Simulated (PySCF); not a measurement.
Precursor series Mo OH-CH3. All species are isolated molecules in the gas phase. One relaxed conformer stands for each flexible species; it need not be the lowest. In the def2 sets, heavy atoms carry core potentials. All members: neutral, multiplicity 1. Level: B3LYP-D3(BJ)/def2-TZVP // BP86-D3(BJ)/def2-SVP (PySCF), beside PBE-D3(BJ)/def2-TZVP // BP86-D3(BJ)/def2-SVP (PySCF) at the same geometries. B3LYP has the VWN-RPA correlation part, as in Gaussian. 

```
species          HOMO–LUMO gap, PBE (eV)  HOMO–LUMO gap, B3LYP-D3(BJ) (eV)
---------------  -----------------------  --------------------------------
[Mo(OH)4(CH3)2]                     2.24                              3.95
[Mo(OH)3(CH3)3]                     2.50                              4.23
[Mo(CH3)6]                          2.81                              4.43
[Mo(OH)5(CH3)]                      2.89                              4.54
[Mo(OH)6]                           2.92                              4.66
[Mo(OH)(CH3)5]                      2.94                          withheld
[Mo(OH)2(CH3)4]                     3.01                              4.70
```

Q: Fit y = a + b·x, y being the HOMO–LUMO gap at the first level, to the 6 complete rows by least squares, with x = the PBE value in eV. Give a, b and the rms residual, and predict the withheld value.

A: Means of the 6 rows: x̄ = 2.7283, ȳ = 4.4183 eV. Σ(x − x̄)² = 0.43948 and Σ(x − x̄)(y − ȳ) = 0.41798, so b = 0.951 and a = ȳ − b·x̄ = 1.824 eV. The rms residual is 0.041 eV. At x = 2.94 the line gives 4.62 eV. The run for [Mo(OH)(CH3)5] gave 4.61 eV, so the line is off by 0.01 eV, within twice the rms residual.

Codes: PySCF.
